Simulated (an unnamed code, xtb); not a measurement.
# CH7AlSn: which of two structures lies lower

Structure I is `[CH3][SnH2][AlH2]`, a singlet and structure II is a singlet given by its coordinates. Both are isolated molecules in the gas phase, relaxed with B3LYP-D3(BJ)/def2-SVP; the shapes shown needn't be the lowest conformers.

I (Å):

```yaml
atoms:
  - { symbol: C, position_ang: [0.1741, -2.2480, 2.5186] }
  - { symbol: Al, position_ang: [1.7848, -1.5078, -1.1558] }
  - { symbol: Sn, position_ang: [0.9033, -0.6558, 1.2168] }
  - { symbol: H, position_ang: [-0.6757, -2.7594, 2.0442] }
  - { symbol: H, position_ang: [-0.1511, -1.8235, 3.4791] }
  - { symbol: H, position_ang: [0.9751, -2.9789, 2.6993] }
  - { symbol: H, position_ang: [-0.3778, 0.4960, 1.0454] }
  - { symbol: H, position_ang: [2.1542, 0.1750, 2.0799] }
  - { symbol: H, position_ang: [1.8820, -3.0628, -1.4753] }
  - { symbol: H, position_ang: [2.2293, -0.4756, -2.2800] }
```

II (Å):

```yaml
atoms:
  - { symbol: C, position_ang: [-0.0448, -2.0905, 2.5186] }
  - { symbol: Al, position_ang: [0.2358, -0.8492, 1.0342] }
  - { symbol: Sn, position_ang: [1.8706, -1.6665, -0.8961] }
  - { symbol: H, position_ang: [-0.0739, -1.5478, 3.4796] }
  - { symbol: H, position_ang: [0.7514, -2.8490, 2.5851] }
  - { symbol: H, position_ang: [-1.0075, -2.6193, 2.4170] }
  - { symbol: H, position_ang: [1.9215, -0.4749, 0.7572] }
  - { symbol: H, position_ang: [-0.6796, 0.3597, 0.5942] }
  - { symbol: H, position_ang: [2.5901, -0.4597, -1.9308] }
  - { symbol: H, position_ang: [3.2822, -2.5782, -0.4193] }
```

Close contacts (Å): C1–Al2 1.96, Al2–Sn3 2.66, C1–H4 1.10, C1–H5 1.10, C1–H6 1.10, Al2–H7 1.75, Al2–H8 1.58, Sn3–H7 2.04, Sn3–H9 1.74, Sn3–H10 1.75.

Problem. Estimate which is lower in electronic energy at CCSD(T)/def2-TZVP, and by roughly how much.

Solution. Too close to call at this level: CCSD(T)/def2-TZVP gives E(II) − E(I) = −0.14 kcal/mol.

The same difference at several levels:

| level | geometry | E(II) − E(I) (kcal/mol) | departure from the last row (kcal/mol) | job, with rough time for the two |
| --- | --- | --- | --- | --- |
| B3LYP-D3(BJ)/def2-SVP | B3LYP-D3(BJ)/def2-SVP | −3.72 | −3.58 | optimisation, 2 min |
| HF/def2-TZVP | B3LYP-D3(BJ)/def2-SVP | +3.97 | +4.11 | part of the CCSD(T) run |
| MP2/def2-TZVP | B3LYP-D3(BJ)/def2-SVP | +0.11 | +0.25 | part of the CCSD(T) run |
| CCSD(T)/def2-TZVP | B3LYP-D3(BJ)/def2-SVP | −0.14 |  | single point, 61 s |

The largest departure from CCSD(T)/def2-TZVP is that of HF/def2-TZVP, 4.11 kcal/mol. Levels run at GFN2-xTB geometries aren't shown.

With harmonic frequencies from B3LYP-D3(BJ)/def2-SVP (ideal gas, rigid rotor, one conformer each, 298.15 K, 1 atm): on the last row, ΔE + ΔZPE = −0.39 kcal/mol. A mode under 50 cm⁻¹ makes harmonic enthalpies and free energies unreliable, so none is given.

The correlated steps freeze 10 core orbitals; the filled d shell of Sn is correlated, in a basis made for valence electrons. Atoms past krypton carry core potentials in the def2 sets and no spin–orbit term is included. Codes used: unnamed code; the last row on 2 threads of Intel(R) Xeon(R) Processor @ 2.70GHz on a shared host.
